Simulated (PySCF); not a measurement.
# Cost of excited-state runs on `C#Cc1cccc2c1C=CC2`, C11H8

Geometry:
```tsv
atom	x (Å)	y (Å)	z (Å)
C1	-3.312	1.588	-0.593
C2	-2.400	0.848	-0.343
C3	-1.335	-0.034	-0.048
C4	-1.590	-1.359	0.314
C5	-0.555	-2.229	0.605
C6	0.771	-1.814	0.544
C7	1.035	-0.509	0.188
C8	-0.005	0.384	-0.108
C9	0.575	1.668	-0.444
C10	1.908	1.587	-0.364
C11	2.341	0.211	0.041
H12	-4.108	2.236	-0.812
H13	-2.615	-1.698	0.366
H14	-0.782	-3.248	0.883
H15	1.572	-2.502	0.772
H16	-0.008	2.532	-0.712
H17	2.614	2.375	-0.555
H18	2.979	-0.250	-0.716
H19	2.906	0.225	0.976
```

PySCF with density fitting, on 1 thread of an AMD EPYC, shared host. Command: `OMP_NUM_THREADS=1 python excited_run.py task.json out`

(1) How long does each of these runs take, and how much memory?
- magnetisability and related constants, B97-2/pcSseg-1; usual settings
- magnetisability and related constants, BP86/cc-pVDZ; usual settings

## Answers

(1) 
| run | level | basis functions | wall time | peak memory (GiB) |
| --- | --- | --- | --- | --- |
| magnetisability and related constants | B97-2/pcSseg-1 | 227 | 2.3 min | 1.1 |
| magnetisability and related constants | BP86/cc-pVDZ | 194 | 2.4 min | 0.84 |

Times from a shared host are rough.
